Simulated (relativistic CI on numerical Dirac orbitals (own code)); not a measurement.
**Energy levels of Cm73+**

Method of calculation: Dirac-Coulomb-Breit CI, orbitals from a KLI potential per configuration, a model potential for QED, unscaled Slater integrals (own radial code, finite nucleus).

CI space (outside the closed core [Ne]): 3s2 3p6 3d5, 3s2 3p5 3d6, 3s2 3p4 3d7, 3s 3p6 3d6, 3p6 3d7, 3s 3p5 3d7, 3s2 3p6 3d4 4s, 3s2 3p6 3d4 4p, 3s2 3p4 3d6 4s, 3s2 3p6 3d4 4d, 3s2 3p4 3d6 4p, 3s2 3p5 3d5 4s, 3s2 3p6 3d4 4f, 3s2 3p5 3d5 4p, 3s 3p5 3d6 4s, 3s2 3p6 3d3 4s2, 3s 3p5 3d6 4p, 3s2 3p6 3d3 4s 4p, 3s 3p6 3d5 4s, 3s2 3p5 3d4 4s2. Levels of other configurations are missing.

The lowest level is 3s2 3p6 3d5 2D_5/2, with 28 % of that term; Hund's rules for 3s2 3p6 3d5 give 6S with J = 5/2, of which the calculation keeps J, while another term leads.

| No. | Configuration | Term | J | E (Ry) | % | Next component (%) |
| --- | --- | --- | --- | --- | --- | --- |
| 1 | 3s2 3p6 3d5 | 2D | 5/2 | 0.0000 | 28 | 22 4P |
| 2 | 3s2 3p6 3d5 | 6S | 5/2 | 16.5824 | 28 | 25 4P |
| 3 | 3s2 3p6 3d5 | 4G | 7/2 | 17.6609 | 29 | 27 2F |
| 4 | 3s2 3p6 3d5 | 2H | 11/2 | 17.6766 | 48 | 27 4G |
| 5 | 3s2 3p6 3d5 | 4D | 3/2 | 17.9501 | 36 | 25 4P |
| 6 | 3s2 3p6 3d5 | 2G | 9/2 | 18.3903 | 38 | 23 4F |
| 7 | 3s2 3p6 3d5 | 2D | 5/2 | 18.8732 | 42 | 22 2F |
| 8 | 3s2 3p6 3d5 | 2F | 7/2 | 19.2883 | 39 | 37 2G |
| 9 | 3s2 3p6 3d5 | 2S | 1/2 | 19.5090 | 37 | 31 4P |
| 10 | 3s2 3p6 3d5 | 2D | 3/2 | 21.3963 | 68 | 14 4F |
| 11 | 3s2 3p6 3d5 | 6S | 5/2 | 34.1250 | 40 | 26 4G |
| 12 | 3s2 3p6 3d5 | 4G | 11/2 | 34.9607 | 52 | 48 2I |
| 13 | 3s2 3p6 3d5 | 4D | 7/2 | 35.0450 | 52 | 43 4G |
| 14 | 3s2 3p6 3d5 | 4G | 9/2 | 35.2084 | 66 | 34 2G |
| 15 | 3s2 3p6 3d5 | 2I | 13/2 | 35.3810 | 100 |  |
| 16 | 3s2 3p6 3d5 | 4D | 1/2 | 35.9267 | 80 | 19 2S |
| 17 | 3s2 3p6 3d5 | 4P | 3/2 | 35.9899 | 54 | 36 4F |
| 18 | 3s2 3p6 3d5 | 2F | 5/2 | 36.0461 | 42 | 34 4D |
| 19 | 3s2 3p6 3d5 | 2H | 9/2 | 36.5253 | 54 | 46 4F |
| 20 | 3s2 3p6 3d5 | 2G | 7/2 | 36.7812 | 61 | 36 2F |
| 21 | 3s2 3p6 3d5 | 2D | 3/2 | 37.0360 | 81 | 19 4D |
| 22 | 3s2 3p6 3d5 | 4F | 5/2 | 37.1213 | 66 | 27 2D |
| 23 | 3s2 3p6 3d5 | 2G | 7/2 | 37.7283 | 49 | 31 2F |
| 24 | 3s2 3p6 3d5 | 4P | 1/2 | 37.7961 | 51 | 45 2P |
| 25 | 3s2 3p6 3d5 | 2G | 9/2 | 38.6728 | 82 | 10 4F |
| 26 | 3s2 3p6 3d5 | 2P | 3/2 | 40.3496 | 74 | 23 2D |
| 27 | 3s2 3p6 3d5 | 2D | 5/2 | 40.8454 | 83 | 9 2F |
| 28 | 3p5 3d6(3F) | 4G° | 11/2 | 49.6962 | 44 | 26 6F° |
| 29 | 3p5 3d6(1D) | 2D° | 5/2 | 50.5837 | 32 | 23 4P° |
| 30 | 3p5 3d6(3F) | 4F° | 9/2 | 50.7439 | 39 | 26 2G° |
| 31 | 3p5 3d6(3P) | 4D° | 7/2 | 51.1816 | 38 | 25 2F° |
| 32 | 3p5 3d6(1D) | 2P° | 1/2 | 51.8565 | 43 | 21 4D° |
| 33 | 3s2 3p6 3d5 | 4P | 5/2 | 52.8040 | 32 | 24 2F |
| 34 | 3p5 3d6(3F) | 4D° | 7/2 | 53.3414 | 30 | 29 2F° |
| 35 | 3s2 3p6 3d5 | 2F | 7/2 | 53.7658 | 28 | 24 4G |
| 36 | 3s2 3p6 3d5 | 2H | 11/2 | 53.7927 | 52 | 27 2I |
| 37 | 3s2 3p6 3d5 | 4D | 3/2 | 54.1154 | 33 | 25 2D |
| 38 | 3p5 3d6(1S) | 2P° | 3/2 | 54.1241 | 37 | 18 4D° |
| 39 | 3s2 3p6 3d5 | 2G | 9/2 | 54.5787 | 46 | 21 4F |
| 40 | 3s2 3p6 3d5 | 2D | 5/2 | 55.0958 | 53 | 23 2F |
| 41 | 3p5 3d6(3F) | 2D° | 5/2 | 55.4562 | 28 | 22 2F° |
| 42 | 3s2 3p6 3d5 | 2G | 7/2 | 55.4797 | 45 | 37 2F |
| 43 | 3p5 3d6(1S) | 2P° | 3/2 | 55.5622 | 27 | 23 2D° |
| 44 | 3s2 3p6 3d5 | 2S | 1/2 | 56.0875 | 40 | 36 2P |
| 45 | 3s2 3p6 3d5 | 2D | 3/2 | 57.8743 | 73 | 14 2P |
| 46 | 3p5 3d6(5D) | 6F° | 11/2 | 66.8826 | 46 | 20 2H° |
| 47 | 3p5 3d6(5D) | 6F° | 9/2 | 67.0609 | 38 | 18 4F° |
| 48 | 3p5 3d6(3G) | 4H° | 13/2 | 67.2869 | 68 | 23 4I° |
| 49 | 3p5 3d6(3P) | 4P° | 5/2 | 67.9072 | 24 | 17 2F° |
| 50 | 3p5 3d6(3F) | 2D° | 3/2 | 67.9415 | 30 | 25 4F° |
| 51 | 3p5 3d6(3F) | 4F° | 7/2 | 67.9634 | 33 | 20 6D° |
| 52 | 3p5 3d6(3H) | 4I° | 15/2 | 68.0351 | 65 | 35 2K° |
| 53 | 3p5 3d6(5D) | 6D° | 9/2 | 68.1568 | 22 | 21 4F° |
| 54 | 3p5 3d6(3G) | 2F° | 7/2 | 68.3722 | 35 | 18 4D° |
| 55 | 3p5 3d6(3P) | 4P° | 1/2 | 68.8708 | 34 | 25 4D° |
| 56 | 3p5 3d6(3H) | 2I° | 13/2 | 68.8852 | 46 | 43 4H° |
| 57 | 3p5 3d6(3G) | 4G° | 11/2 | 69.0283 | 40 | 26 4H° |
| 58 | 3p5 3d6(1F) | 2G° | 9/2 | 69.0998 | 32 | 28 4F° |
| 59 | 3p5 3d6(3F) | 4D° | 3/2 | 69.2316 | 25 | 25 2P° |
| 60 | 3p5 3d6(3P) | 4D° | 7/2 | 69.5175 | 30 | 17 2F° |
| 61 | 3p5 3d6(3P) | 4D° | 5/2 | 70.0454 | 20 | 17 2F° |
| 62 | 3p5 3d6(3F) | 4G° | 9/2 | 70.4565 | 36 | 34 2G° |
| 63 | 3p5 3d6(5D) | 4D° | 5/2 | 70.5699 | 41 | 14 2F° |
| 64 | 3p5 3d6(1S) | 2P° | 3/2 | 70.6144 | 32 | 27 4D° |
| 65 | 3p5 3d6(1G) | 2H° | 11/2 | 71.1802 | 58 | 24 4G° |
| 66 | 3p5 3d6(1F) | 2F° | 7/2 | 71.2451 | 40 | 23 2G° |
| 67 | 3p5 3d6(1F) | 2F° | 5/2 | 71.4196 | 26 | 20 2D° |
| 68 | 3p5 3d6(3P) | 4D° | 7/2 | 71.4936 | 24 | 22 2F° |
| 69 | 3p5 3d6(3P) | 2D° | 3/2 | 71.6581 | 41 | 16 4P° |
| 70 | 3p5 3d6(3F) | 4D° | 5/2 | 71.8807 | 30 | 21 4F° |

Energies count from the lowest computed level; ° marks odd parity. Percentages are summed over parent terms; the parents shown are those of the largest component, closed shells are left out there.

The mean weight of the leading LS term, summed over parents, in these 70 levels is 45 %, and that of the leading jj configuration (from the same eigenvectors) 99 %, so jj coupling describes them better and the LS labels are nominal.

At this charge energies of transitions that change n are usually good to better than 1 %, and those within a shell (Δn = 0) to a few per cent.

LS names give the leading component of a level, which can be under half, so a name can repeat, a term be missing and a line seem to break the LS rules.

The run behind this took 17 s of wall time on one thread (processor not recorded).
